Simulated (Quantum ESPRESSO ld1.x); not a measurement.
Results of a calculation; reference values are marked as such.
Task: Mean orbital radii <r> (bohr) of neutral curium, [Rn] 5f7 6d1 7s2, of relativity; Dirac values are averaged over j with weights 2j + 1. Spin-unpolarised spherical Kohn-Sham, PBE, point nucleus, ld1.x of Quantum ESPRESSO 7.5. A level marked "c x" has the speed of light scaled by that factor and shares open shells by 2j + 1; other Dirac levels either fill j = l - 1/2 first or share by 2j + 1.

| shell | non-rel. |
|---|---|
| 4s | 0.3457 |
| 4p | 0.3444 |
| 4d | 0.3389 |
| 4f | 0.3225 |
| 5s | 0.7049 |
| 5p | 0.7320 |
| 5d | 0.8047 |
| 6s | 1.581 |
| 6p | 1.779 |
| 5f | 1.118 |
| 6d | 2.842 |
| 7s | 4.519 |

Give the values at the level "Dirac, c x 10".

Result: 
shell  Dirac, c x 10  change of magnitude (%)
4s            0.3453                    -0.12
4p            0.3442                    -0.06
4d            0.3389                    -0.01
4f            0.3225                    +0.01
5s            0.7041                    -0.11
5p            0.7315                    -0.06
5d            0.8047                    0.00
6s             1.579                    -0.13
6p             1.778                    -0.05
5f             1.119                    +0.08
6d             2.845                    +0.10
7s             4.513                    -0.12

Run times: of two timed runs behind this, the shorter took 0.75 s of wall time and the longer 1 s, on one thread (processor not recorded).
